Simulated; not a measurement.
Q: The einsteinium ion Es3+, 96 electrons, occupied as [Rn] 5f8 6d1 7p1 (not the ground configuration). All-electron calculation, scalar-relativistic Kohn-Sham, BLYP, spin-polarised, spherical densities, point nucleus; open shells are filled with parallel spins first (spin-orbit coupling, left out, can overturn this in heavy ions). Program: a radial shooting solver on a logarithmic mesh with Libxc functionals. Some entries of the table are withheld. Estimate them.

| orbital | occ. | eigenvalue (eV) | <r^2> (bohr^2) |
|---|---|---|---|
| 1s up | 1 | -139432.4 | 0.0002103 |
| 1s down | 1 | -139432.4 | 0.0002103 |
| 2s up | 1 | -26867.89 | 0.003112 |
| 2s down | 1 | -26867.82 | 0.003112 |
| 2p up | 3 | -21649.48 | 0.002917 |
| 2p down | 3 | -21649.42 | 0.002917 |
| 3s up | 1 | -6973.400 | 0.01999 |
| 3s down | 1 | -6972.455 | 0.01999 |
| 3p up | 3 | -5551.168 | 0.02219 |
| 3p down | 3 | -5550.161 | 0.02219 |
| 3d up | 5 | -4466.014 | 0.01861 |
| 3d down | 5 | -4465.205 | 0.01861 |
| 4s up | 1 | -1883.933 | 0.09081 |
| 4s down | 1 | -1883.304 | 0.09083 |
| 4p up | 3 | -1421.414 | 0.1086 |
| 4p down | 3 | -1420.890 | 0.1086 |
| 4d up | 5 | -1008.243 | 0.1175 |
| 4d down | 5 | -1007.653 | 0.1174 |
| 4f up | 7 | -587.9207 | 0.1117 |
| 4f down | 7 | -586.9975 | 0.1116 |
| 5s up | 1 | -467.5645 | 0.3719 |
| 5s down | 1 | -464.6657 | 0.3704 |
| 5p up | 3 | -319.8186 | 0.4793 |
| 5p down | 3 | -316.1732 | 0.4772 |
| 5d up | 5 | -178.5846 | 0.6415 |
| 5d down | 5 | -174.4388 | 0.6398 |
| 6s up | 1 | -99.8153 | (1) |
| 6s down | 1 | -96.2302 | (2) |
| 6p up | 3 | -62.3597 | (3) |
| 6p down | 3 | -59.5896 | (4) |
| 5f up | 7 | -48.3502 | 1.239 |
| 5f down | 1 | -44.2593 | 1.278 |
| 6d up | 1 | -29.8721 | 5.073 |
| 6d down | 0 | -28.1299 | 5.271 |
| 7p up | 1 | -20.5165 | 13.24 |

A: 
(1) 6s up <r^2> (bohr^2): 1.684
(2) 6s down <r^2> (bohr^2): 1.709
(3) 6p up <r^2> (bohr^2): 2.532
(4) 6p down <r^2> (bohr^2): 2.594

Time and hardware: the run behind this needed 0.52 s on one thread (processor not recorded).
